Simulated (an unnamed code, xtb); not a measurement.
C7H5FS: which of two isomers lies lower

Structure a: `C#Cc1cc(C)sc1F`, a singlet. Structure b: `C#CCc1cc(F)cs1`, a singlet. Both are isolated molecules in the gas phase, relaxed with PBE-D3(BJ)/def2-SVP; the shapes shown needn't be the lowest conformers.

a (Å):

```
atom    x (Å)    y (Å)    z (Å)
   C  -2.3868   1.0227  -3.1501
   C  -1.8301   0.5486  -2.1662
   C  -1.1851   0.0103  -1.0206
   C  -0.8269   0.7424   0.1741
   C  -0.2081  -0.0135   1.1436
   C   0.2921   0.4094   2.4891
   C  -0.8063  -1.3204  -0.8968
   F  -0.9778  -2.2793  -1.7986
   S  -0.0362  -1.6852   0.6218
   H  -2.8776   1.4366  -4.0193
   H  -1.0344   1.8144   0.2921
   H  -0.2120  -0.1363   3.3141
   H   1.3841   0.2435   2.6013
   H   0.0981   1.4902   2.6304
```

b (Å):

```yaml
atoms:
  - { symbol: C, position_ang: [-2.6255, 1.6297, -2.4439] }
  - { symbol: C, position_ang: [-1.8005, 1.6433, -1.5429] }
  - { symbol: C, position_ang: [-0.7998, 1.6437, -0.4777] }
  - { symbol: C, position_ang: [-0.5559, 0.2938, 0.1566] }
  - { symbol: C, position_ang: [-0.0164, 0.0329, 1.4029] }
  - { symbol: C, position_ang: [0.1289, -1.3687, 1.6304] }
  - { symbol: C, position_ang: [-0.2910, -2.1621, 0.5819] }
  - { symbol: F, position_ang: [0.6233, -1.8581, 2.7772] }
  - { symbol: S, position_ang: [-0.8827, -1.1785, -0.7158] }
  - { symbol: H, position_ang: [-3.3599, 1.6175, -3.2369] }
  - { symbol: H, position_ang: [-1.1016, 2.3582, 0.3193] }
  - { symbol: H, position_ang: [0.1577, 2.0403, -0.8887] }
  - { symbol: H, position_ang: [0.2674, 0.8010, 2.1345] }
  - { symbol: H, position_ang: [-0.2988, -3.2558, 0.5248] }
```

**Question.** Estimate which is lower in electronic energy at CCSD(T)/def2-SVP + ΔMP2/def2-TZVPP, and by roughly how much.

**Answer.** Too close to call at this level: CCSD(T)/def2-SVP + ΔMP2/def2-TZVPP gives E(b) − E(a) = +0.050 eV.

How the difference moves with the method:

```tsv
level	geometry	E(b) − E(a) (eV)	departure from the last row (eV)	job, with rough time for the two
PBE-D3(BJ)/def2-SVP	PBE-D3(BJ)/def2-SVP	+0.179	+0.129	optimisation, 55 s
HF/def2-SVP	PBE-D3(BJ)/def2-SVP	+0.046	−0.004	part of the CCSD(T) run
MP2/def2-SVP	PBE-D3(BJ)/def2-SVP	+0.143	+0.093	part of the CCSD(T) run
CCSD(T)/def2-SVP	PBE-D3(BJ)/def2-SVP	+0.127	+0.078	single point
CCSD(T)/def2-SVP + ΔMP2/def2-TZVPP	PBE-D3(BJ)/def2-SVP	+0.050		single point, 95 s
```

As drawn, both hold the same kinds of bond in the same numbers. Structure a has 1 methyl group, b 0.

The largest departure from CCSD(T)/def2-SVP + ΔMP2/def2-TZVPP is that of PBE-D3(BJ)/def2-SVP, 0.129 eV. Levels run at GFN2-xTB geometries aren't shown. The last row adds to CCSD(T) the change of the MP2 difference between the two basis sets, here −0.078 eV.

With thermal terms from frequencies at re-optimised GFN2-xTB minima (ideal gas, soft modes damped towards free rotors, one conformer each, 298.15 K, 1 atm): on the last row, ΔE + ΔZPE = +0.058, ΔH = +0.046, ΔG = +0.065 eV.

The correlated steps freeze 13 core orbitals. Run with the unnamed code, xtb 6.7.1; the last row on 4 threads of Arm Neoverse V2 on a shared host.

Wall time of the runs with 14 atoms in the input: unnamed code (10 runs), 0.2 to 44 s each. They ran on 4 threads of Arm Neoverse V2. The times give a sense of scale. The machines were shared, so the times are rough. The unnamed code was a development build.
